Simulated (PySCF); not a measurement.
PySCF input (M06-2X/def2-TZVPD):

```python
from pyscf import gto, scf, dft

mol = gto.M(
    atom='''
    Mg   -0.00000000   -0.00000000   -1.83056583
    Mg    0.00000000    0.00000000    1.83056583
    ''',
    basis='def2-tzvpd',
    charge=0,
    spin=2,
    symmetry='D2h',
    verbose=4,
)

mf = dft.UKS(mol, xc='m062x').density_fit(auxbasis='def2-universal-jkfit')
mf.grids.level = 4
mf.conv_tol = 1e-9
mf.max_cycle = 100
mf.max_memory = 1500
mf.kernel()
if not mf.converged:
    mf = mf.newton()
    mf.kernel(mf.make_rdm1())
mf.analyze()
```

End of the output:

```
Extra cycle  E= -400.013170284548  delta_E= -1.65e-12  |g|= 2.21e-07  |ddm|= 2.96e-06
converged SCF energy = -400.013170284548  <S^2> = 2.0347447  2S+1 = 3.0230744
**** SCF Summaries ****
Total Energy =                        -400.013170284548494
Nuclear Repulsion Energy =              20.813651474222045
One-electron Energy =                 -599.595087738984148
Two-electron Energy =                  178.768265980213584
Two-electron Coulomb Energy =          211.564446052782074
DFT Exchange-Correlation Energy =      -32.796180072568504
HOMO-LUMO gap [eV] =                     0.159293571669611
Wave-function symmetry = B3g
alpha occupancy for each irrep:     Ag  B1g  B2g  B3g   Au  B1u  B2u  B3u
                                     4    0    1    1    0    4    2    1
beta  occupancy for each irrep:     Ag  B1g  B2g  B3g   Au  B1u  B2u  B3u
                                     4    0    1    1    0    3    1    1
**** MO energy ****
alpha MO #1 (B1u #1), energy= -47.6146557808612 occ= 1
alpha MO #2 (Ag #1), energy= -47.6146510503463 occ= 1
alpha MO #3 (B1u #2), energy= -3.36028808384229 occ= 1
alpha MO #4 (Ag #2), energy= -3.36028322221869 occ= 1
alpha MO #5 (B2u #1), energy= -2.04903096465178 occ= 1
alpha MO #6 (B3g #1), energy= -2.04902707380829 occ= 1
alpha MO #7 (B3u #1), energy= -2.0485830243414 occ= 1
alpha MO #8 (B2g #1), energy= -2.04857891793378 occ= 1
alpha MO #9 (Ag #3), energy= -2.0480215381543 occ= 1
alpha MO #10 (B1u #3), energy= -2.04796467031659 occ= 1
alpha MO #11 (Ag #4), energy= -0.287835946544323 occ= 1
alpha MO #12 (B1u #4), energy= -0.242562832375177 occ= 1
alpha MO #13 (B2u #2), energy= -0.113632238888632 occ= 1
alpha MO #14 (Ag #5), energy= -0.0460759242169591 occ= 0
alpha MO #15 (B3u #2), energy= -0.0371784107757258 occ= 0
alpha MO #16 (B3g #2), energy= -0.0154518733025983 occ= 0
alpha MO #17 (B2g #2), energy= -0.00368544882205679 occ= 0
alpha MO #18 (B1u #5), energy= 0.0229515458766185 occ= 0
alpha MO #19 (Ag #6), energy= 0.0567528071336172 occ= 0
alpha MO #20 (B3u #3), energy= 0.0589133385712466 occ= 0
alpha MO #21 (B2g #3), energy= 0.0693485880894147 occ= 0
alpha MO #22 (B1u #6), energy= 0.0715849075926211 occ= 0
alpha MO #23 (B2u #3), energy= 0.0759063998765876 occ= 0
alpha MO #24 (Ag #7), energy= 0.0761430580063056 occ= 0
alpha MO #25 (B3g #3), energy= 0.0866622668228723 occ= 0
alpha MO #26 (B1g #1), energy= 0.107621681020629 occ= 0
alpha MO #27 (Ag #8), energy= 0.115204231268131 occ= 0
alpha MO #28 (B3u #4), energy= 0.116915347912476 occ= 0
alpha MO #29 (B2u #4), energy= 0.118448087260246 occ= 0
alpha MO #30 (B1u #7), energy= 0.148397998377956 occ= 0
alpha MO #31 (Au #1), energy= 0.153402440818579 occ= 0
alpha MO #32 (B1u #8), energy= 0.161976668122684 occ= 0
alpha MO #33 (Ag #9), energy= 0.18413558401376 occ= 0
alpha MO #34 (B3g #4), energy= 0.215168256170475 occ= 0
alpha MO #35 (B2g #4), energy= 0.217274689651782 occ= 0
alpha MO #36 (B1u #9), energy= 0.295398529391012 occ= 0
alpha MO #37 (B2u #5), energy= 0.331468140025731 occ= 0
alpha MO #38 (B3g #5), energy= 0.344723311198633 occ= 0
alpha MO #39 (B3u #5), energy= 0.346002750928897 occ= 0
alpha MO #40 (B2g #5), energy= 0.363882996429405 occ= 0
alpha MO #41 (B1u #10), energy= 0.372332893243152 occ= 0
alpha MO #42 (Ag #10), energy= 0.38273973696527 occ= 0
alpha MO #43 (Ag #11), energy= 0.560821081686943 occ= 0
alpha MO #44 (B1g #2), energy= 0.564135395763756 occ= 0
alpha MO #45 (B1u #11), energy= 0.577340756206531 occ= 0
alpha MO #46 (Au #2), energy= 0.58053342291791 occ= 0
alpha MO #47 (B2u #6), energy= 0.58376714654105 occ= 0
alpha MO #48 (B3g #6), energy= 0.593550339413595 occ= 0
alpha MO #49 (B3u #6), energy= 0.604167110421936 occ= 0
alpha MO #50 (B2g #6), energy= 0.613261253054532 occ= 0
alpha MO #51 (Ag #12), energy= 0.634065467672978 occ= 0
alpha MO #52 (B1u #12), energy= 0.639186792314879 occ= 0
alpha MO #53 (B2u #7), energy= 1.852272174142 occ= 0
alpha MO #54 (Ag #13), energy= 1.85445972318353 occ= 0
alpha MO #55 (B3g #7), energy= 1.86360707596374 occ= 0
alpha MO #56 (B3u #7), energy= 1.86457887702094 occ= 0
alpha MO #57 (B2g #7), energy= 1.87634813062292 occ= 0
alpha MO #58 (B1u #13), energy= 1.91425963497735 occ= 0
alpha MO #59 (Ag #14), energy= 4.45652567272478 occ= 0
alpha MO #60 (B1u #14), energy= 4.5531869868384 occ= 0
alpha MO #61 (Ag #15), energy= 6.5606296019284 occ= 0
alpha MO #62 (B1g #3), energy= 6.56072446043772 occ= 0
alpha MO #63 (B1u #15), energy= 6.56290569712232 occ= 0
alpha MO #64 (Au #3), energy= 6.56299944026697 occ= 0
alpha MO #65 (B3u #8), energy= 6.56467214375976 occ= 0
alpha MO #66 (B2u #8), energy= 6.56525444465157 occ= 0
alpha MO #67 (B2g #8), energy= 6.56530141709679 occ= 0
alpha MO #68 (B3g #8), energy= 6.5659161315896 occ= 0
alpha MO #69 (B1u #16), energy= 6.56982867458093 occ= 0
alpha MO #70 (Ag #16), energy= 6.57161582432749 occ= 0
beta  MO #1 (B1u #1), energy= -47.6112801225319 occ= 1
beta  MO #2 (Ag #1), energy= -47.6112753359822 occ= 1
beta  MO #3 (B1u #2), energy= -3.35554244801186 occ= 1
beta  MO #4 (Ag #2), energy= -3.35553707990655 occ= 1
beta  MO #5 (B3u #1), energy= -2.04760000426128 occ= 1
beta  MO #6 (B2g #1), energy= -2.04757345772002 occ= 1
beta  MO #7 (Ag #3), energy= -2.04690952170539 occ= 1
beta  MO #8 (B1u #3), energy= -2.04676502064818 occ= 1
beta  MO #9 (B2u #1), energy= -2.04494489101016 occ= 1
beta  MO #10 (B3g #1), energy= -2.04492012774003 occ= 1
beta  MO #11 (Ag #4), energy= -0.230092731396832 occ= 1
beta  MO #12 (B1u #4), energy= -0.107778308054218 occ= 0
beta  MO #13 (B2u #2), energy= -0.0459522972488708 occ= 0
beta  MO #14 (Ag #5), energy= -0.0447139661670084 occ= 0
beta  MO #15 (B3u #2), energy= -0.039404159688389 occ= 0
beta  MO #16 (B3g #2), energy= -0.0221169129326593 occ= 0
beta  MO #17 (B2g #2), energy= -0.0152186941405348 occ= 0
beta  MO #18 (B1u #5), energy= 0.00701385446618641 occ= 0
beta  MO #19 (Ag #6), energy= 0.029535602058032 occ= 0
beta  MO #20 (B1u #6), energy= 0.0591616941947954 occ= 0
beta  MO #21 (B3u #3), energy= 0.0606058339002611 occ= 0
beta  MO #22 (Ag #7), energy= 0.0607963907385045 occ= 0
beta  MO #23 (B2u #3), energy= 0.0611391644828028 occ= 0
beta  MO #24 (B1g #1), energy= 0.0738891089130621 occ= 0
beta  MO #25 (B2g #3), energy= 0.0792107744305386 occ= 0
beta  MO #26 (Ag #8), energy= 0.0795879161711559 occ= 0
beta  MO #27 (B2u #4), energy= 0.0855809233573797 occ= 0
beta  MO #28 (B3g #3), energy= 0.0901894519598101 occ= 0
beta  MO #29 (B3u #4), energy= 0.0961402954933361 occ= 0
beta  MO #30 (B1u #7), energy= 0.0982153421587419 occ= 0
beta  MO #31 (Au #1), energy= 0.0997903635907025 occ= 0
beta  MO #32 (B1u #8), energy= 0.132902967628255 occ= 0
[...]
```

This state (charge 0, triplet) is run at the relaxed geometry of the species with charge 0 and multiplicity 1, and is a spin state other than that species' own.
